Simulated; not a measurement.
Reactions of CH6AlGa, SMILES `[AlH2][CH2][GaH2]`.

Isolated molecules relaxed with PBE0-D4/def2-TZVP; ΔE leaves out vibrations. CCSD(T)/CBS is the MP2 limit (def2-TZVPP, def2-QZVPP) plus CCSD(T) − MP2 in def2-TZVPP, frozen cores. This one scheme is used for every species. Functionals use def2-TZVPP. def2 core potentials past Kr. For Ga, In outer-core shells are correlated without core-valence functions, which leaves a few kJ/mol of doubt a bond. Scalar relativity is left out up to krypton. One conformer a species, not always the lowest. Close contacts that the SMILES don't draw, and that count in the energies: Cl···B 2.22 Å in `B[SiH2]CCl`; Ga···Cl 2.76 Å in `ClC[SiH2][GaH2]`; Ga···S 2.62 Å in `S[CH2][GaH2]`.

| reaction | ωB97M-V (eV) |
| --- | --- |
| `[AlH2][CH2][GaH2]` + `C[SiH2]N` → `C[SiH2][NH][AlH2]` + `[CH3][GaH2]` | -0.91 |
| `[AlH2][CH2][GaH2]` + `[CH2]1[NH][AlH]1` → `[AlH2][N]1[CH2][AlH]1` + `[CH3][GaH2]` | -0.88 |
| `[AlH2][CH2][GaH2]` + `C=O` → `O=[CH][GaH2]` + `[CH3][AlH2]` | 0.36 |
| `[AlH2][CH2][GaH2]` + `B[SiH2]CCl` → `ClC[SiH2][GaH2]` + `B[CH2][AlH2]` | -0.80 |
| `[AlH2][CH2][GaH2]` + `OCS` → `[AlH2][CH2]OCS` + `[GaH3]` | 1.02 |
| `[AlH2][CH2][GaH2]` + `FC[SiH3]` → `F[CH]([SiH3])[GaH2]` + `[CH3][AlH2]` | 0.27 |
| `[AlH2][CH2][GaH2]` + H₂O → `[OH][GaH2]` + `[CH3][AlH2]` | -0.60 |
| `[AlH2][CH2][GaH2]` + `O[SiH](O)O` → `O[SiH](O)[O][AlH2]` + `[CH3][GaH2]` | -1.45 |
| `[AlH2][CH2][GaH2]` + `N=C([SiH3])S` → `N=[C]([AlH2])[SiH3]` + `S[CH2][GaH2]` | 0.64 |
| `[AlH2][CH2][GaH2]` + `C[O][In]([Cl])[Cl]` → `[CH3][AlH][CH2][GaH2]` + `[OH][In]([Cl])[Cl]` | -1.11 |

**Question.** Give the CCSD(T)/CBS values in the same order. (An estimate is asked.)

**Answer.** Computed: -0.90, -0.87, 0.44, -0.75, 1.15, 0.31, -0.52, -1.44, 0.64, -1.11 eV.

Largest T1 diagnostic: 0.017, for `O=[CH][GaH2]`.

Wall-clock times of runs on species here (3 to 12 atoms): PBE0-D4/def2-TZVPP single point (27 runs), 0.2 to 6.5 s each on 2 to 4 threads; PBE0-D4/def2-TZVP vibrational analysis (24 runs), 0.8 s to 4.1 min each on 2 to 4 threads, plus one NVIDIA H100 GPU for one of the runs. They ran on various AMD EPYC, Arm Neoverse and Intel Xeon processors (where recorded). Some hosts and some GPUs were shared, so the times are rough. The program was a development build.
